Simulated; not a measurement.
Reactions of `[AlH2][S][AlH][SiH3]`.

Program: an electronic-structure code. Geometries: PBE0-D4/def2-TZVP. ΔE: electronic, gas phase. CCSD(T)/CBS adds triple-zeta CCSD(T) − MP2 to the extrapolated MP2 energy (def2 sets, frozen cores). This one scheme is used for every species. Double bonds are as drawn, so ΔE can hold a change between cis and trans. Functionals use def2-TZVPP. For Se outer-core shells are correlated without core-valence functions, which leaves a few kJ/mol of doubt a bond. Scalar relativity is left out up to krypton. Each species was taken in one conformer, which may not be the lowest. Close contacts that the SMILES don't draw, and that count in the energies: H···Al 2.01 Å in `[AlH2][S][AlH][SiH3]`.

```csv
reaction,PBE0-D4 (kJ/mol),MP2/CBS(def2) (kJ/mol),HF/CBS(def2) (kJ/mol),CCSD(T)/CBS(def2) (kJ/mol)
`[AlH2][S][AlH][SiH3]` + `C/N=C\N` → `C/N=C/N[SiH3]` + `[AlH2][S][AlH2]`,-28,-58,-90,-49
`[AlH2][S][AlH][SiH3]` + H₂Se → `[AlH2][SeH]` + `[SiH3][AlH][SH]`,7,2,-27,1
`[AlH2][S][AlH][SiH3]` + `BBO` → `BB[O][AlH2]` + `[SiH3][AlH][SH]`,6,-5,-48,-8
`[AlH2][S][AlH][SiH3]` + CH₄ → `[CH3][AlH][SiH3]` + `[AlH2][SH]`,147,148,115,141
```

Largest T1 diagnostic: 0.014, for `BB[O][AlH2]`.

Wall-clock times of runs on species here (3 to 13 atoms): PBE0-D4/def2-TZVPP single point (12 runs), 0.25 to 8.5 s each on 2 to 4 threads; PBE0-D4/def2-TZVP vibrational analysis (11 runs), 1.7 s to 4.4 min each on 2 threads. They ran on various AMD EPYC, Arm Neoverse and Intel Xeon processors (where recorded). Some hosts were shared, and the program was a development build.
